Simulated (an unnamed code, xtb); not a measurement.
One start, two levels: Si(Me)3(OH) (intended: SMILES C[Si](C)(C)O), torsions set: C1-Si2-C3-H9 = 0 deg, C1-Si2-C4-H12 = 120 deg.

```xyz
15

C     -1.5702    -0.8023    -0.4129
Si    -0.0034     0.0229     0.3008
C      1.5111    -1.1083     0.1343
C      0.2748     1.6957    -0.5734
O     -0.1484     0.2308     1.9230
H     -1.4665    -1.0101    -1.4723
H     -2.4479    -0.1725    -0.2904
H     -1.7736    -1.7451     0.0865
H      1.2471    -2.0477    -0.3413
H      1.9434    -1.3368     1.1036
H      2.2817    -0.6405    -0.4698
H      0.2595     2.5215     0.1303
H      1.2317     1.7271    -1.0864
H     -0.4988     1.8834    -1.3132
H     -0.8404     0.7818     2.2812
```
Charge 0, spin multiplicity 1.

With GFN2-xTB as run in xtb the first stationary point (minimum) lies 4.96 kJ/mol below the start; the intended bonds are there; point group Cs.

Problem. What does PBE0/def2-TZVP, restricted (unnamed code) give from the same start?

Solution. The same connectivity: the first stationary point (minimum) lies 15.86 kJ/mol below the start; the intended bonds are there; point group Cs.
Bonds (Å): C1–Si2 1.872, C1–H6 1.094, C1–H7 1.094, C1–H8 1.093, Si2–C3 1.863, Si2–C4 1.872, Si2–O5 1.660, C3–H9 1.093, C3–H10 1.093, C3–H11 1.093, C4–H12 1.093, C4–H13 1.094, C4–H14 1.094, O5–H15 0.957; angles (°): Si2–C1–H6 111.1, Si2–C1–H7 111.5, Si2–C1–H8 111.0, H6–C1–H7 107.4, H6–C1–H8 107.9, H7–C1–H8 107.8, C1–Si2–C3 111.1, C1–Si2–C4 109.3, C1–Si2–O5 110.3, C3–Si2–C4 111.0, C3–Si2–O5 104.7, C4–Si2–O5 110.3, Si2–C3–H9 110.8, Si2–C3–H10 110.8 (the first ones only).  Bonds are judged by distance (1.2 times the sum of covalent radii, 1.32 for bridging hydrogen, 1.5 where pieces are held stiffly; atoms across a flat four-ring of two O, N, S or halogen bridges, and doubly bridged s-block atoms, are not joined).
